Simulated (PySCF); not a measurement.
## How methods differ on the ionisation energy of Rn⁵⁹⁺

Rn⁵⁹⁺ [Ar] 3d9 (2D) → Rn⁶⁰⁺ [Ar] 3d8 (3F), as a difference of total energies. Calculation: PySCF 2.14, in an uncontracted even-tempered set (17 s from 16 bohr⁻², ratio 2.5; 13 p from 20 bohr⁻², ratio 2.5; 7 d from 20 bohr⁻², ratio 2.5; 4 f from 84 bohr⁻², ratio 2.7; 3 g from 130 bohr⁻², ratio 2.7); the spin-free X2C one-electron Hamiltonian (Gaussian nucleus). Correlated levels: outer shells: [Ne] frozen; virtual orbitals above 40 to 60 times the deepest correlated orbital energy dropped. The calculations carry no spin-orbit coupling.

```csv
method,ionisation energy (eV)
UHF,6375.7
LDA,6374.9
PBE0,6374.7
r2SCAN,6373.3
r2SCAN0,6374.5
PW91,6374.2
MP2 (outer shells),6377.5
```

Problem. Estimate what SCS-MP2 (outer shells) gives.

Solution. 6377.3 eV, closest to MP2 (outer shells) among the rows shown.

Problem. Estimate what PBE gives.

Solution. 6373.6 eV, closest to r2SCAN among the rows shown.

Spin-orbit coupling is strong in these open shells (close to jj coupling). The scalar numbers leave it out and a first-order estimate fails, so it can dominate the gap to the real levels.

Breit and QED terms and the two-electron picture change are absent.

For comparison: 6318 ± 7 eV (theoretical estimate listed by NIST; NIST Atomic Spectra Database, ionization energies).
